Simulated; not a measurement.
The francium ion Fr4+, configuration [Hg] 6p3 (the NIST ground configuration).

Calculated with a radial shooting solver on a logarithmic mesh with Libxc functionals: scalar-relativistic Kohn-Sham, exchange-only r2SCAN, spin-polarised, spherical densities, finite nucleus; open shells are filled with parallel spins first (spin-orbit coupling, left out, can overturn this in heavy ions); meta-GGA in the generalised Kohn-Sham scheme; Fermi nuclear charge, rms radius 5.6951 fm.

Energy parts (hartree):
part                   energy
total             -24242.4948
kinetic            27894.1911
electron-nucleus  -60761.8472
Hartree             9047.0337
exchange            -421.8724

Orbitals (lengths in bohr, moments of r in powers of bohr):
| orbital | occ. | eigenvalue (hartree) | <1/r> | <r> | <r^2> | <r^4> |
|---|---|---|---|---|---|---|
| 1s up | 1 | -3728.951 | 111.3 | 0.01480 | 0.0003057 | 2.627e-07 |
| 1s down | 1 | -3728.945 | 111.3 | 0.01480 | 0.0003057 | 2.627e-07 |
| 2s up | 1 | -684.6521 | 26.23 | 0.06221 | 0.004599 | 0.00003692 |
| 2s down | 1 | -684.6515 | 26.23 | 0.06221 | 0.004599 | 0.00003692 |
| 2p up | 3 | -579.0804 | 22.50 | 0.05719 | 0.004006 | 0.00003198 |
| 2p down | 3 | -579.0774 | 22.50 | 0.05719 | 0.004006 | 0.00003198 |
| 3s up | 1 | -170.4926 | 9.714 | 0.1603 | 0.02944 | 0.001308 |
| 3s down | 1 | -170.4907 | 9.714 | 0.1603 | 0.02944 | 0.001308 |
| 3p up | 3 | -140.6144 | 8.648 | 0.1634 | 0.03100 | 0.001506 |
| 3p down | 3 | -140.6119 | 8.648 | 0.1634 | 0.03100 | 0.001506 |
| 3d up | 5 | -112.3314 | 8.063 | 0.1484 | 0.02577 | 0.001161 |
| 3d down | 5 | -112.3288 | 8.063 | 0.1484 | 0.02577 | 0.001161 |
| 4s up | 1 | -42.66665 | 4.206 | 0.3501 | 0.1382 | 0.02738 |
| 4s down | 1 | -42.66157 | 4.206 | 0.3501 | 0.1382 | 0.02737 |
| 4p up | 3 | -32.84184 | 3.751 | 0.3746 | 0.1593 | 0.03721 |
| 4p down | 3 | -32.83670 | 3.751 | 0.3746 | 0.1593 | 0.03719 |
| 4d up | 5 | -22.12273 | 3.382 | 0.3911 | 0.1762 | 0.04831 |
| 4d down | 5 | -22.11682 | 3.382 | 0.3911 | 0.1762 | 0.04826 |
| 4f up | 7 | -10.50731 | 3.017 | 0.3973 | 0.1864 | 0.06442 |
| 4f down | 7 | -10.50071 | 3.018 | 0.3971 | 0.1863 | 0.06434 |
| 5s up | 1 | -9.73907 | 1.831 | 0.7523 | 0.6325 | 0.5663 |
| 5s down | 1 | -9.72379 | 1.829 | 0.7529 | 0.6335 | 0.5673 |
| 5p up | 3 | -6.84039 | 1.585 | 0.8480 | 0.8078 | 0.9465 |
| 5p down | 3 | -6.82926 | 1.584 | 0.8477 | 0.8066 | 0.9384 |
| 5d up | 5 | -3.59735 | 1.276 | 1.031 | 1.213 | 2.304 |
| 5d down | 5 | -3.57508 | 1.285 | 1.021 | 1.185 | 2.159 |
| 6s up | 1 | -2.45922 | 0.7593 | 1.709 | 3.250 | 14.91 |
| 6s down | 1 | -2.30449 | 0.7847 | 1.672 | 3.117 | 13.82 |
| 6p up | 3 | -1.77188 | 0.6340 | 2.013 | 4.508 | 28.70 |
| 6p down | 0 | -1.58466 | 0.6447 | 1.995 | 4.443 | 28.26 |

The highest occupied level is 6p up at -48.215 eV. Spin moment in Bohr magnetons: 3. For comparison, the ionisation energy in NIST's Atomic Spectra Database is 50 eV (theoretical). In exact Kohn-Sham theory the highest level is minus the ionisation energy, but local and semilocal functionals leave it too shallow, through self-interaction and a potential that decays too fast; potentials with the right tail come closer. The spin density at the nucleus is -59.89 e/bohr^3 (1s -4.02, 2s 1.83, 3s 2.54, 4s 2.26, 5s 9.40, 6s -71.91). Summed over all electrons, <r^2> = 44.13 bohr^2, which gives a Langevin (diamagnetic) susceptibility term of -35 x 10^-6 cm^3/mol. The electron density at the nucleus is 4.457e+06 e/bohr^3 (large components only). The density falls to 0.001 e/bohr^3 at r = 3.56 bohr.

Time and hardware: the run behind this needed 0.27 s on one thread (processor not recorded).
